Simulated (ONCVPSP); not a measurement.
Plane-wave convergence, ONCV potential for Bk (Z = 97)

- Element: Bk (Z = 97)
- Generator: ONCVPSP 4.0.1
- Type: optimised norm-conserving Vanderbilt (ONCV)
- Functional: LDA (Perdew-Wang 92)
- Relativity: scalar-relativistic
- Frozen core: [Rn]
- Valence charge: 11
- Reference configuration: 5f9 6d0.5 7s1.5
- Partial waves: 7s: rc 3.55 bohr, ncon 5, nbas 9, qcut 1.9 1/bohr, 1 projector; p scattering state at 0.02 Ha: rc 3.15 bohr, ncon 3, nbas 6, qcut 2.8 1/bohr, 2 projectors, debl 1.4 Ha; 6d: rc 3.25 bohr, ncon 3, nbas 6, qcut 3 1/bohr, 2 projectors, debl 2 Ha; 5f: rc 1.35 bohr, ncon 4, nbas 8, qcut 12.5 1/bohr, local
- Local potential: the f channel
- Core correction: Teter function, fcfact 4, rcfact 1.45

Problem. For each optimised wave give the share of its norm inside rc, the residual kinetic energy above qcut (Ha) and the cutoffs (Ha) for errors of 10, 1, 0.1 and 0.01 mHa per electron.

Solution.

```tsv
wave	norm inside rc	residual KE	10 mHa	1 mHa	0.1 mHa	0.01 mHa
7s	0.440	1.6e-03	1.1	2.2	13.0	16.9
p projector 1	0.126	5.6e-04	0.5	3.6	11.4	26.1
p projector 2	0.188	9.2e-03	4.0	9.3	17.7	37.9
6d	0.468	4.9e-04	3.0	4.2	10.3	18.0
d projector 2	0.219	1.8e-02	5.0	12.4	17.6	30.0
5f	0.667	2.9e-06	51.1	60.8	68.1	74.5
```

The occupied waves need 61 Ha and 68 Ha for 1 and 0.1 mHa. Note: ghosts flagged at negative energy: s at -490.5 eV, s at -127.1 eV, p at -57.2 eV, p at -13.7 eV, d at -43.0 eV; no localised positive-energy state flagged. A true bound ghost makes a file unfit for plane-wave use. 1 of 4 tests not solved or not reliable.

The ONCVPSP run behind this took 5.4 s of wall time on one thread (processor not recorded).
